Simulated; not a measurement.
Reactions of C$_{2}$H$_{8}$BNO (`CCB(N)O`).

Calculated with an electronic-structure code (gas phase, PBE0-D4/def2-TZVP geometries, no zero-point term in ΔE). CBS: MP2 limit from def2 TZ/QZ plus the TZ coupled-cluster correction, frozen cores. This one scheme is used for every species. DFT in def2-TZVPP. def2 core potentials past Kr. For Mg, Te outer-core shells are correlated without core-valence functions, which leaves a few kJ/mol of doubt a bond. Each species was taken in one conformer, which may not be the lowest.

```
                                           reaction  PBE-D4 (kJ/mol)  CCSD(T)/CBS(def2) (kJ/mol)
                  `CCB(N)O` + NH₃ → `CCB(N)N` + H₂O               23                          23
           `CCB(N)O` + H₂Te → `NB(O)[TeH]` + ethane              -45                         -45
            `CCB(N)O` + `C=N` → `C=NB(N)O` + ethane              -57                         -54
                  `CCB(N)O` + H–F → `NB(O)CF` + CH₄               27                          40
                                `CCB(N)O` → `COBCN`              230                         237
            `CCB(N)O` + `SBCl` → `CCB(O)BCl` + `NS`              312                         318
                       `CCB(N)O` → `NBO` + ethylene              141                         133
            `CCB(N)O` + `C#CF` → `NB(O)F` + `C#CCC`             -243                        -266
`CCB(N)O` + `C[O][MgH]` → `COB(N)O` + `C[CH2][MgH]`               29                          35
                              `CCB(N)O` → `CB(O)CN`              131                         138
```

Largest T1 diagnostic: 0.013, for `C#CF`.

Wall-clock times of runs on species here (2 to 14 atoms): PBE-D4/def2-TZVPP single point (25 runs), 0.2 to 2.6 s each; PBE0-D4/def2-TZVP vibrational analysis (22 runs), 0.8 s to 2.8 min each. They ran on 2 to 4 threads of various AMD EPYC and Arm Neoverse processors (where recorded). Some hosts were shared with other jobs. The program was a development build.
